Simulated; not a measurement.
Rn IV, configuration [Hg] 6p3. Calculated with a radial shooting solver on a logarithmic mesh with Libxc functionals: Dirac Kohn-Sham, PBEsol, spin-unpolarised, spherical densities, point nucleus; open shells fill j = l - 1/2 first.

Unscreened Slater integrals over Kohn-Sham orbitals (hartree). Large and small components are both included.

\begin{tabular}{lr}
integral & value \\ \hline
F0(6p3/2,6p3/2) & 0.40397 \\
F2(6p3/2,6p3/2) & 0.22265 \\
F0(6p3/2,6p1/2) & 0.42303 \\
G2(6p3/2,6p1/2) & 0.22436 \\
F0(6p3/2,6s1/2) & 0.44340 \\
G1(6p3/2,6s1/2) & 0.26824 \\
F0(6p3/2,5d5/2) & 0.49195 \\
F2(6p3/2,5d5/2) & 0.16210 \\
G1(6p3/2,5d5/2) & 0.053348 \\
G3(6p3/2,5d5/2) & 0.049155 \\
F0(6p1/2,6p1/2) & 0.44659 \\
F0(6p1/2,6s1/2) & 0.47238 \\
G1(6p1/2,6s1/2) & 0.32227 \\
F0(6p1/2,5d5/2) & 0.53623 \\
G3(6p1/2,5d5/2) & 0.071893 \\
F0(6s1/2,6s1/2) & 0.50505 \\
F0(6s1/2,5d5/2) & 0.59227 \\
G2(6s1/2,5d5/2) & 0.11883 \\
F0(5d5/2,5d5/2) & 0.82892 \\
F2(5d5/2,5d5/2) & 0.43776 \\
F4(5d5/2,5d5/2) & 0.29545 \\
\end{tabular}

Timing: the run behind this took 0.14 s of wall time on one thread (processor not recorded).
